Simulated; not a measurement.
A set of 12 reactions (substitution), with CCSD(T)/CBS values in kJ/mol:

| reaction | ΔE |
| --- | --- |
| `FCBr` + `B[SeH]` → `B[Se]CF` + HBr | -12.1 |
| `CCC[S][AlH2]` + `CCS` → `CCCSCC` + `[AlH2][SH]` | -12.9 |
| `CCC[SiH2]Cl` + `O=CO` → `O=COC[SiH2]Cl` + `CC` | 58.6 |
| `CCC[SiH2]Cl` + `OB(Cl)Cl` → `CCOB(Cl)Cl` + `C[SiH2]Cl` | 27.3 |
| `CCBO[SiH3]` + `OB(F)F` → `CCOB(F)F` + `BO[SiH3]` | 82.7 |
| `C[Si](C)(O)O` + `[NH]=[Mo](=[NH])([NH2])[OH]` → `C[O][Mo](=[NH])(=[NH])[NH2]` + `C[SiH](O)O` | 95.2 |
| `N=[C](O)[AlH][F]` + `[NH2][AlH2]` → `N=C(O)[NH][AlH2]` + `[F][AlH2]` | -2.4 |
| `CNCS[SiH3]` + `[CH3][SnH]([OH])[OH]` → `C[O][SnH]([CH3])[OH]` + `NCS[SiH3]` | 48.2 |
| `C=C(C)C(=O)OC` + `CBCS` → `CBCSC` + `C=CC(=O)OC` | 30.1 |
| `CCC[S][AlH2]` + `OB(F)F` → `CCOB(F)F` + `C[S][AlH2]` | 47.7 |
| `C/N=C\CCl` + `NB(N)O` → `COB(N)N` + `N=CCCl` | 18.7 |
| `N#[C][Ge]([F])([F])[F]` + `[OH][GaH2]` → `N#C[O][GaH2]` + `[F][GeH]([F])[F]` | 45.7 |

Gas-phase electronic energies from the program, PBE0-D4/def2-TZVP geometries. CCSD(T)/CBS is the MP2 limit (def2-TZVPP, def2-QZVPP) plus CCSD(T) − MP2 in def2-TZVPP, frozen cores. This one scheme is used for every species. Functionals use def2-TZVPP. B3LYP here is the variant with VWN-RPA as its local correlation; programs differ in this. def2 core potentials past Kr. For Br, Ga, Ge, Mo, Se, Sn outer-core shells are correlated without core-valence functions, which leaves a few kJ/mol of doubt a bond. Scalar relativity is left out up to krypton. One conformer a species, not always the lowest. Close contacts that the SMILES don't draw, and that count in the energies: S···B 2.15 Å in `CBCS`.

**Question.** Give the mean, mean absolute and largest difference (level minus CCSD(T)/CBS, kJ/mol) for: PBE-D4, PBE0-D4, B3LYP-D4, ωB97X-V, ωB97M-V, B2PLYP, r2SCAN, HF/def2-TZVPP, SCS-MP2/def2-TZVPP, CCSD/def2-TZVPP, CCSD(T)/def2-TZVPP, MP2/def2-QZVPP, SCS-MP2/def2-QZVPP, CCSD/CBS(def2). (Estimate.)

**Answer.** Computed: 
```
             level   mean  mean absolute  largest
            PBE-D4   -2.3            5.2    -26.1
           PBE0-D4   -2.2            4.3    -24.8
          B3LYP-D4   -5.8            6.5    -22.6
           ωB97X-V   -5.4            5.8    -16.4
           ωB97M-V   -2.4            3.0    -11.6
            B2PLYP   -3.5            4.4    -11.6
            r2SCAN   -2.9            5.0    -21.8
     HF/def2-TZVPP  -11.2           13.4    -31.3
SCS-MP2/def2-TZVPP   -0.8            1.9     -7.6
   CCSD/def2-TZVPP   -1.6            1.8     -3.8
CCSD(T)/def2-TZVPP   -0.7            1.8      4.8
    MP2/def2-QZVPP    3.0            3.7      7.0
SCS-MP2/def2-QZVPP   -0.4            1.5     -4.9
    CCSD/CBS(def2)   -0.9            1.4     -5.9
```

The largest T1 diagnostic in the set is 0.022, for `[NH]=[Mo](=[NH])([NH2])[OH]` (customary mark 0.02).

CCSD(T)/CBS is a level of theory with its own doubt, and the functionals carry their triple-zeta basis error, so these figures describe this set and don't rank the functionals.

Wall times of runs on species here (2 to 18 atoms): PBE-D4/def2-TZVPP single point (44 runs), 0.4 to 39 s each on 2 to 4 threads, plus one NVIDIA H100 GPU for 4 of the runs; B3LYP-D4/def2-TZVPP single point (44 runs), 0.45 to 35 s each on 2 to 4 threads, plus one NVIDIA H100 GPU for 4 of the runs; wB97X-V/def2-TZVPP single point (44 runs), 0.85 to 55 s each on 2 to 4 threads, plus one NVIDIA H100 GPU for 4 of the runs; MP2/def2-QZVPP single point (34 runs), 4.1 to 66 s each on 2 to 4 threads, plus one NVIDIA H100 GPU for 5 of the runs; CCSD(T)/def2-TZVPP single point (44 runs), 0.6 s to 15 min each on 2 to 4 threads, plus one NVIDIA H100 GPU for 8 of the runs; PBE0-D4/def2-TZVP vibrational analysis (34 runs), 3 s to 4.7 min each on 2 to 4 threads. They ran on various AMD EPYC, Arm Neoverse and Intel Xeon processors (where recorded). Some hosts and some GPUs were shared, so the times are rough. The program was a development build.
